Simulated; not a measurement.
Reactions of `BB(C)C[SiH3]`.

Calculated with an electronic-structure code (gas phase, PBE0-D4/def2-TZVP geometries, no zero-point term in ΔE). CCSD(T)/CBS is the MP2 limit (def2-TZVPP, def2-QZVPP) plus CCSD(T) − MP2 in def2-TZVPP, frozen cores. Functionals use def2-TZVPP. Elements past krypton have def2 core potentials. For Cd, Ga, I, Se, Sn outer-core shells are correlated without core-valence functions, which leaves a few kJ/mol of doubt a bond. Scalar relativity is left out up to krypton. One conformer a species, not always the lowest. Close contacts that the SMILES don't draw, and that count in the energies: I···B 2.66 Å in `BB(C)I`.

| reaction | ωB97M-V (kcal/mol) | r2SCAN-D4 (kcal/mol) | ωB97X-V (kcal/mol) |
| --- | --- | --- | --- |
| `BB(C)C[SiH3]` + `CI` → `BB(C)I` + `CC[SiH3]` | -16.2 | -18.5 | -15.4 |
| `BB(C)C[SiH3]` + `[BH2][SnH2][SiH3]` → `[BH2][SnH2][SiH2][SiH3]` + `BB(C)C` | 1.3 | -1.0 | 0.0 |
| `BB(C)C[SiH3]` + `O[SiH2]F` → `F[SiH2]OC[SiH3]` + `BBC` | 30.3 | 31.0 | 29.0 |
| `BB(C)C[SiH3]` + `C[CH2][GaH][Cl]` → `BB(C)CC` + `[SiH3][CH2][GaH][Cl]` | -0.2 | -0.3 | -0.4 |
| `BB(C)C[SiH3]` + `CNCS` → `CNCS[SiH3]` + `BB(C)C` | -12.9 | -15.3 | -13.2 |
| `BB(C)C[SiH3]` + `[NH2][Cd][OH]` → `[NH2][Cd][O][SiH3]` + `BB(C)C` | -23.6 | -23.0 | -24.0 |
| `BB(C)C[SiH3]` + `O[SiH2][SiH2]Cl` → `O[SiH2][SiH]([SiH3])Cl` + `BB(C)C` | 2.0 | -0.3 | 0.7 |
| `BB(C)C[SiH3]` + `C[O][Zn][OH]` → `C[O][Zn][O][SiH3]` + `BB(C)C` | -22.6 | -22.4 | -23.1 |
| `BB(C)C[SiH3]` + `NB[SeH]` → `[SiH3]NB[SeH]` + `BB(C)C` | -7.1 | -6.9 | -7.3 |
| `BB(C)C[SiH3]` + `[SH][GaH2]` → `[SiH3]C[S][GaH2]` + `BBC` | 18.6 | 18.7 | 18.2 |

**Question.** Give the CCSD(T)/CBS values in the same order. (An estimate is asked.)

**Answer.** The calculation gave: -16.8, 0.1, 31.6, -0.3, -13.2, -23.1, 1.2, -22.9, -7.6, 18.1 kcal/mol.

Largest T1 diagnostic: 0.017, for `C[O][Zn][OH]`.

Wall times of runs on species here (5 to 15 atoms): PBE0-D4/def2-TZVPP single point (25 runs), 0.6 to 6 s each on 2 to 4 threads, plus one NVIDIA H100 GPU for one of the runs; CCSD(T)/def2-TZVPP single point (23 runs), 5 s to 16 min each on 2 to 4 threads, plus one NVIDIA H100 GPU for 2 of the runs. They ran on various AMD EPYC, Arm Neoverse and Intel Xeon processors (where recorded). Some hosts and some GPUs were shared, and the program was a development build.
